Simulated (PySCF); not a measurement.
Compound: C7H8FN.
Cartesian coordinates in Å at the GFN2-xTB level; atoms count from 1:
```xyz
17
C7H8FN angstrom
N     -2.6796    0.0750    0.5491
C     -1.7848   -0.0335   -0.5968
C     -0.3255   -0.0165   -0.2084
C      0.3634    1.1858   -0.0919
C      1.6789    1.2112    0.3374
C      2.3318    0.0355    0.6647
C      1.6350   -1.1532    0.5520
F      2.2578   -2.3091    0.8698
C      0.3219   -1.1996    0.1251
H     -2.5207   -0.6962    1.1896
H     -2.4946    0.9351    1.0553
H     -2.0057    0.8025   -1.2654
H     -2.0272   -0.9648   -1.1146
H     -0.1352    2.1101   -0.3459
H      2.2021    2.1521    0.4176
H      3.3576    0.0291    0.9966
H     -0.1819   -2.1515    0.0492
```

The calculation used PySCF, TDDFT CAM-B3LYP/def2-SVPD, vertical, gas phase, core orbitals frozen in the response.

Ground-to-excited transition dipoles (e·a0, same axes as the geometry; the sign carries no meaning), for the states with f of 0.002 or more among the lowest 7:

```tsv
state	E (eV)	μx	μy	μz
S1	5.399	-0.326	-0.019	-0.068
S2	5.952	-0.752	0.015	0.020
S3	6.346	0.542	-0.155	0.025
S4	6.518	0.298	0.538	0.042
S5	6.634	-0.334	-0.381	0.006
S6	7.124	1.484	-0.749	0.484
S7	7.153	0.063	0.888	-0.156
```

**Question.** Work out the oscillator strengths.

**Answer.** f = (2/3) ΔE |μ|² with ΔE in hartree (27.2114 eV).

```json
{"state": "S1", "|μ|² (au)": "0.111", "|μ| (D)": "0.85", "f": "0.015"}
{"state": "S2", "|μ|² (au)": "0.566", "|μ| (D)": "1.91", "f": "0.083"}
{"state": "S3", "|μ|² (au)": "0.318", "|μ| (D)": "1.43", "f": "0.049"}
{"state": "S4", "|μ|² (au)": "0.380", "|μ| (D)": "1.57", "f": "0.061"}
{"state": "S5", "|μ|² (au)": "0.257", "|μ| (D)": "1.29", "f": "0.042"}
{"state": "S6", "|μ|² (au)": "2.998", "|μ| (D)": "4.40", "f": "0.523"}
{"state": "S7", "|μ|² (au)": "0.817", "|μ| (D)": "2.30", "f": "0.143"}
```

**Question.** What angle do the transition dipoles of S2 and S6 make?

**Answer.** |cos θ| = |μa·μb| / (|μa| |μb|) = 0.86, so θ ≈ 31° (taken between 0 and 90°, since the signs are arbitrary).

**Question.** What peak molar absorption coefficient would the strongest computed level give as a lone Gaussian band 0.5 eV wide at half height?

**Answer.** ε(max) = 2.175×10⁸ f / FWHM, with the width in cm⁻¹. S6: 2.175×10⁸ × 0.5233 / 4033 ≈ 28000 L mol⁻¹ cm⁻¹.

Hardware: one thread of an x86-64 server, shared host. Cost: 63 s.

One conformer stands for the species.
